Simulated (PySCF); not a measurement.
Match each property card to its molecule.

Structures:
1. `C=C(C)C=[Se]`
2. `[SiH3][Si]([SiH3])(Cl)Cl`
3. `C(/C#C)=C\CN`

Card P (geometry PBE0-D3(BJ)/def2-SVP):
* Rotational constants A, B, C: 8.640, 1.610, 1.369 GHz
* Static isotropic polarisability (CAM-B3LYP/def2-SVPD): 85.7 au
* HOMO energy (CAM-B3LYP/def2-SVPD): -7.49 eV
* Dipole moment (CAM-B3LYP/def2-SVPD): 2.73 D
* Point group: Cs
* Strongest line among the 6 lowest singlet transitions (TDDFT CAM-B3LYP/def2-SVPD): S2 at 4.41 eV (281 nm, f = 0.473)

Card Q (geometry PBE0-D3(BJ)/def2-SVP):
* Rotational constants A, B, C: 17.208, 1.384, 1.349 GHz
* Static isotropic polarisability (PBE0/def2-SVPD): 75.2 au
* HOMO energy (PBE0/def2-SVPD): -6.84 eV
* Dipole moment (PBE0/def2-SVPD): 0.70 D
* Strongest line among the 6 lowest singlet transitions (TDDFT PBE0/def2-SVPD): S1 at 5.07 eV (244 nm, f = 0.153)

Card R (geometry PBE0-D3(BJ)/def2-SVP):
- Rotational constants A, B, C: 1.236, 1.093, 1.084 GHz
- Static isotropic polarisability (PBE0/def2-SVPD): 116.6 au
- Core binding energies (ΔSCF SCAN, pcX-2 on the ionised atom, pcseg-1 elsewhere, spin-free X2C, 2p3/2 from a spin–orbit splitting computed afterwards within the 2p shell): Si2p3/2 106.9 (×2), Si2p3/2 108.0, Cl2p3/2 205.9 (×2), Si1s 1846.6 (×2), Si1s 1847.9, Cl1s 2828.5 (×2) eV
- Strongest line among the 10 lowest singlet transitions (TDDFT PBE0/def2-SVPD): S3 at 6.59 eV (188 nm, f = 0.292)
- HOMO energy (PBE0/def2-SVPD): -7.86 eV
- Isotropic shieldings of nuclei other than C and H, by class (GIAO B3LYP/pcSseg-1): 279 (1 Si), 431 (2 Si), 863 (2 Cl) ppm

Species are written as SMILES; each is one conformer at its optimised geometry, gas phase, non-relativistic unless stated. Electronic properties by PySCF. NMR classes are plain means over equivalent atoms (diastereotopic ones count apart unless rotation or inversion swaps them), as if these changed places fast.

Problem. Which card belongs to which structure?

Solution. P = 1, Q = 3, R = 2. What ties each card to its structure:
- 1 (card P), C4H6Se, monoisotopic mass 134.0 u, 5 heavy atoms: point group Cs; an asymmetric top with C = 1.369 GHz, the highest such constant on the cards; polarisability 85.7 au for 64 electrons; dipole 2.73 D.
- 2 (card R), Cl2H6Si3, monoisotopic mass 159.9 u, 5 heavy atoms: core lines of Cl and Si; a nearly prolate symmetric top with C = 1.084 GHz, the lowest such constant on the cards; polarisability 116.6 au for 82 electrons.
- 3 (card Q), C5H7N, monoisotopic mass 81.1 u, 6 heavy atoms: an asymmetric top with C = 1.349 GHz; polarisability 75.2 au for 44 electrons; dipole 0.70 D.

Run times: 8 timed runs behind this (inputs of 11 to 13 atoms) took 18 to 91 s of wall time each (median 29 s), on one thread of AMD EPYC 7571 or AMD EPYC 7B13 (where recorded). For example: TDDFT CAM-B3LYP/def2-SVPD (11 atoms), 19 s; B3LYP/pcSseg-1 NMR shielding (11 atoms), 23 s; PBE0-D3(BJ)/def2-SVP geometry optimisation (3 runs, 11 to 13 atoms), 21 to 91 s each; TDDFT PBE0/def2-SVPD (2 runs, 11 to 13 atoms), 18 to 56 s each. Each time covers all that its run computed. Some hosts were shared with other jobs.
